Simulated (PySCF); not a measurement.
A small calculation by hand: oscillator strength and radiative lifetime

Ga(Cl)3(SH2) (Cl3GaH2S), SMILES S.[Cl][Ga]([Cl])[Cl] (of its parts, which are bonded in the computed structure), neutral, multiplicity 1.

Geometry optimised at ωB97X-D3(BJ)/def2-SVP. A frequency run showed that this geometry is not a minimum. The structure was generated by enumeration; whether it is a known compound was not checked.

TDA-PBE/def2-SVPD (PySCF) puts the first singlet state with f over 0.02 at 5.81 eV (vertical), with the transition dipole (-0.461, -0.322, -0.070) in atomic units.

Problem. Find the oscillator strength, the wavelength and the radiative lifetime that this transition would have in vacuum if emission retraced absorption.

Solution. 
|μ|² = 0.3211 au, so |μ| = 1.44 D. ΔE = 5.81/27.211 = 0.2135 hartree. f = (2/3) ΔE |μ|² = 0.046 (the program prints 0.046).
λ = 1239.84/5.81 = 213 nm; ν = 46861 cm⁻¹.
Einstein's coefficient A = 0.6670 ν² f s⁻¹ (ν in cm⁻¹) = 6.7e7 s⁻¹, so τ = 1/A = 15 ns. This state is S7; the lower singlets have f = 0.000, 0.000, 0.013, 0.007, 0.002, 0.001. The figure is the radiative limit of this one transition; relaxation, internal conversion, crossing to triplets and a medium change what is measured.
